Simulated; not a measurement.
Consider the substitution at a C–F bond: `BCC(F)Br` + HCl → `BCC(Cl)Br` + H–F.

Program: an electronic-structure code. Geometries: PBE0-D4/def2-TZVP. ΔE: electronic, gas phase. CCSD(T)/CBS adds triple-zeta CCSD(T) − MP2 to the extrapolated MP2 energy (def2 sets, frozen cores). This one scheme is used for every species. Functionals use def2-TZVPP. B3LYP here is the variant with VWN-RPA as its local correlation; programs differ in this. For Br outer-core shells are correlated without core-valence functions, which leaves a few kJ/mol of doubt a bond. Scalar relativity is left out up to krypton. One conformer a species, not always the lowest.

`BCC(F)Br`:

Z-matrix (Å, degrees):
```
C
C 1 1.499
B 1 1.559 2 114.9
H 1 1.102 2 109.2 3 117.5
H 1 1.095 2 110.3 3 -128.2
Br 2 1.958 1 112.1 3 -175.6
F 2 1.361 1 110.0 3 64.3
H 2 1.090 1 113.5 3 -57.1
H 3 1.196 1 121.5 2 14.7
H 3 1.195 1 119.1 2 -168.5
```

HCl:

```xyz
2

Cl    0.233   -0.536    0.259
H    -0.233    0.536   -0.259
```

`BCC(Cl)Br`:

Cartesian coordinates in Å:
```
B 1.165 -0.455 0.874
C 0.090 0.503 0.278
C -0.766 -0.088 -0.809
Cl -1.769 -1.400 -0.162
Br -1.887 1.259 -1.667
H 1.470 -1.471 0.322
H 1.743 -0.132 1.870
H 0.670 1.343 -0.140
H -0.534 0.958 1.052
H -0.181 -0.518 -1.617
```

H–F:

Cartesian coordinates in Å:
```
F 0.032 -0.382 0.255
H -0.032 0.382 -0.255
```

| level | ΔE (kcal/mol) | difference from CCSD(T)/CBS |
| --- | --- | --- |
| PBE-D4 | -0.7 | 2.4 |
| r2SCAN-D4 | 0.9 | 4.0 |
| ωB97M-V | 0.0 | 3.1 |
| B3LYP | 2.2 | 5.3 |
| MP2/def2-TZVPP | -4.7 | -1.6 |
| SCS-MP2/def2-TZVPP | -2.7 | 0.4 |
| CCSD(T)/def2-TZVPP | -1.5 | 1.6 |
| HF/def2-QZVPP | 3.9 | 7.0 |
| SCS-MP2/def2-QZVPP | -3.6 | -0.5 |
| MP2/CBS(def2) | -6.3 | -3.2 |
| CCSD(T)/CBS | -3.1 | 0 |

Largest T1 diagnostic among the species: 0.010.

The D4 term adds −2.1 kcal/mol with B3LYP and −1.1 kcal/mol with PBE0; it sums over pairs of atoms, weighted by their polarisabilities, and B3LYP, whose exchange is more repulsive, gets the larger term. In def2-TZVPP, CCSD(T) changes the Hartree–Fock value by −5.4 kcal/mol (the triples alone add −0.9 kcal/mol) and MP2 changes it by −8.6 kcal/mol.

CCSD(T)/CBS has its own doubt, a few kJ/mol and more with outer-core shells, so smaller differences from it don't rank the levels.

Wall times of runs on species here (2 to 10 atoms): B97M-V/def2-TZVPP single point (2 runs), 0.45 to 0.7 s each on 2 threads; PBE-D4/def2-TZVPP single point (4 runs), 0.2 to 3.2 s each on 2 to 4 threads; PBE0-D4/def2-TZVPP single point (4 runs), 0.15 to 4.2 s each on 2 to 4 threads; r2SCAN-D4/def2-TZVPP single point (4 runs), 0.5 to 6.5 s each on 2 to 4 threads; PBE0-D4/def2-TZVP relaxation (4 runs), 0.65 to 47 s each on 2 to 4 threads; CCSD(T)/def2-TZVPP single point (4 runs), 0.25 s to 4 min each on 2 to 4 threads. They ran on Arm Neoverse V1 or Arm Neoverse V2 (where recorded). Some hosts were shared, and the program was a development build.
